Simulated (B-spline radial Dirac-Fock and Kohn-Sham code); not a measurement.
Level of theory: one-electron (LDA, Dirac) transition rates at Dirac-Fock energies; an atomic code on a B-spline grid. Free neutral atoms.

Q: Order these holes by natural width, smallest first.
A. U M5 (3d5/2)
B. No K (1s)
C. Lu K (1s)
D. K L2 (2p1/2)
E. Sr M4 (3d3/2)

A: E (0.0660 eV), D (0.187 eV), A (3.70 eV), C (32.9 eV), B (139 eV).

Values without a named source are computed, but for edge energies of neutral atoms, which are taken from tables.
